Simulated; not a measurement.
WS2(NMe2)2 (C₄H₁₂N₂S₂W), relaxed as a singlet with RKS PBE-D4/def2-SVP, starting from the GFN2-xTB geometry. Force threshold 0.03 eV/Å.

In the def2 sets W takes a core potential; there is no spin–orbit coupling.

Start:

```xyz
21

W     0.7472    0.5954    0.7293
S     0.7051    0.5556    2.9157
S     2.3864    1.9152    0.1365
N    -0.9483    1.2913    0.0682
C    -1.1267    2.3256   -0.9378
C    -2.2188    0.9173    0.6695
H    -1.7767    1.9732   -1.7516
H    -0.1541    2.6056   -1.3573
H    -1.5921    3.2191   -0.4967
H    -2.0572    0.1389    1.4260
H    -2.6929    1.7849    1.1509
H    -2.9120    0.5320   -0.0924
N     1.0690   -1.1968    0.0367
C     1.6400   -1.4296   -1.2806
C     0.9184   -2.4421    0.7716
H     2.6291   -1.9034   -1.1994
H     1.7485   -0.4760   -1.8125
H     0.9943   -2.0940   -1.8733
H     0.5213   -2.2357    1.7720
H     0.2320   -3.1252    0.2507
H     1.8876   -2.9513    0.8744
```

(1) Estimate the energy that the relaxation releases and the steps that it takes.

(2) Does the start keep its bonding?

(3) Predict the relaxed structure.

Results:

(1) 0.12 eV, in 8 steps; 36 s on 2 threads of AMD EPYC 7R13 on a shared host and a share (18 GiB) of an NVIDIA H100 80GB HBM3. The force fell under the threshold at step 5, but the optimiser went on and released 0.004 eV more. No frequencies were taken in this run, so the end may be a saddle point.

(2) By distances, no bond broke or formed. The bond that changes most is W1–S3, from 2.19 to 2.17 Å (atoms count from 1).

(3) 
Cartesian coordinates in Å:
```
W 0.8307 0.6618 0.8166
S 0.7234 0.5356 2.9776
S 2.4143 1.9687 0.1254
N -0.8770 1.3303 0.1322
C -1.0667 2.2653 -0.9686
C -2.1319 0.8204 0.6726
H -1.5925 1.7787 -1.8239
H -0.0945 2.6503 -1.3252
H -1.6906 3.1298 -0.6409
H -1.9481 0.1263 1.5154
H -2.7636 1.6570 1.0530
H -2.7150 0.2780 -0.1083
N 1.1223 -1.1371 0.1019
C 1.5596 -1.3252 -1.2769
C 0.8474 -2.3918 0.7893
H 2.4885 -1.9412 -1.3118
H 1.7788 -0.3534 -1.7591
H 0.7795 -1.8485 -1.8784
H 0.5589 -2.2063 1.8397
H 0.0246 -2.9542 0.2879
H 1.7516 -3.0447 0.7816
```
Bond lengths: 4 × C–N 1.46 Å; 2 × S–W 2.17 Å; 2 × N–W 1.96 Å; 12 × C–H 1.10 to 1.12 Å.
